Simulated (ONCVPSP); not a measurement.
# How hard is this Ba ONCV potential?

barium, optimised norm-conserving Vanderbilt (ONCV), made with ONCVPSP 4.0.1 (PBE, fully relativistic). Core [Kr] 4d10, reference 5s2 5p6 6s1 (charge +1). Waves: 5s+6s: rc 2.85 bohr, ncon 4, nbas 9, qcut 4.3 1/bohr, 2 projectors; 5p: rc 2.45 bohr, ncon 4, nbas 9, qcut 5.7 1/bohr, 2 projectors, debl 2.7 Ha; d scattering state at 0.26 Ha: rc 2.30 bohr, ncon 4, nbas 7, qcut 3.6 1/bohr, 3 projectors, debl 1.8 Ha. Local part: polynomial inside 2.10 bohr (lpopt 5, dvloc0 3 Ha). Core correction: polynomial model core, fcfact 0.5.

Open shells are filled in proportion to 2j + 1.

In the d channel the program set the typed energies aside and used 0.050, 1.850, 3.650 Ha (j = l + 1/2; the other j can differ).

Task: For each optimised wave give the share of its norm inside rc, the residual kinetic energy above qcut (Ha) and the cutoffs (Ha) for errors of 10, 1, 0.1 and 0.01 mHa per electron.

Result:

| wave | norm inside rc | residual KE | 10 mHa | 1 mHa | 0.1 mHa | 0.01 mHa |
| --- | --- | --- | --- | --- | --- | --- |
| 5s | 0.973 | 1.4e-06 | 2.4 | 5.7 | 7.1 | 8.5 |
| 6s | 0.120 | 4.1e-06 | 1.8 | 5.5 | 7.3 | 9.0 |
| 5p j=3/2 | 0.802 | 3.3e-07 | 5.4 | 9.8 | 12.2 | 13.9 |
| p projector 2 j=3/2 | 0.115 | 6.7e-06 | 7.3 | 11.5 | 13.8 | 16.6 |
| 5p j=1/2 | 0.837 | 3.3e-07 | 4.0 | 9.5 | 12.1 | 13.8 |
| p projector 2 j=1/2 | 0.122 | 7.4e-06 | 6.1 | 11.4 | 13.8 | 16.7 |
| d projector 1 j=5/2 | 0.125 | 3.9e-05 | 3.3 | 4.7 | 6.0 | 12.6 |
| d projector 2 j=5/2 | 0.128 | 4.6e-04 | 5.2 | 6.3 | 7.7 | 36.2 |
| d projector 3 j=5/2 | 0.122 | 4.1e-02 | 7.3 | 18.8 | 52.4 | 59.8 |
| d projector 1 j=3/2 | 0.325 | 6.8e-05 | 3.6 | 5.0 | 6.5 | 11.0 |
| d projector 2 j=3/2 | 0.128 | 7.2e-04 | 5.3 | 6.4 | 7.6 | 38.5 |
| d projector 3 j=3/2 | 0.124 | 4.6e-02 | 7.3 | 19.8 | 52.9 | 60.0 |

The occupied waves need 9.8 Ha and 12 Ha for 1 and 0.1 mHa.

The ONCVPSP run behind this took 5 s of wall time on one thread (processor not recorded).
